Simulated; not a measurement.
Values are calculated unless marked as measured or tabulated.
Neutral radon inside a hard spherical wall (all orbitals vanish at R), configuration held at [Rn] and not refilled when levels cross. Code: a radial shooting solver on a logarithmic mesh with Libxc functionals. Model: scalar-relativistic Kohn-Sham, PBE, spin-polarised, spherical densities, finite nucleus; Fermi nuclear charge, rms radius 5.6915 fm. Eigenvalues in eV for spin up, with the zero of energy where the potential of the charges vanishes at infinity; a dash marks a level that is unbound or too diffuse for the functional's potential to be trusted. A positive occupied level is held by the wall or, in an anion where self-interaction has pushed it up, behind a barrier. The pressure on the wall is -dE/dV.

| R (bohr) | E (hartree) | kinetic (hartree) | e(5p) | e(5d) | e(6s) | e(6p) | e(7s, empty) | e(6d, empty) | pressure (GPa) |
|---|---|---|---|---|---|---|---|---|---|
| free | -23547.3841 | 26981.720 | -127.80 | -46.277 | -21.845 | -7.717 | - | - | 0 |
| 20 | -23547.3841 | 26981.720 | -127.80 | -46.277 | -21.845 | -7.717 | - | - | < 0.0001 |
| 10 | -23547.3840 | 26981.721 | -127.79 | -46.271 | -21.840 | -7.712 | -0.335 | 1.849 | 0.00239 |
| 8 | -23547.3827 | 26981.735 | -127.72 | -46.198 | -21.776 | -7.653 | 0.525 | 2.692 | 0.0741 |
| 7 | -23547.3781 | 26981.776 | -127.53 | -46.015 | -21.619 | -7.504 | 1.642 | 3.536 | 0.424 |
| 6 | -23547.3576 | 26981.927 | -126.96 | -45.458 | -21.153 | -7.040 | 4.032 | 5.100 | 2.55 |
| 5 | -23547.2655 | 26982.503 | -125.30 | -43.844 | -19.843 | -5.622 | 9.700 | 8.445 | 16.8 |
| 3.5 | -23546.0994 | 26988.196 | -115.72 | -34.738 | -11.961 | 4.355 | 42.260 | 26.309 | 415 |

Run times: 8 timed runs behind this took 0.25 to 0.27 s of wall time each (median 0.26 s), on one thread (processor not recorded).
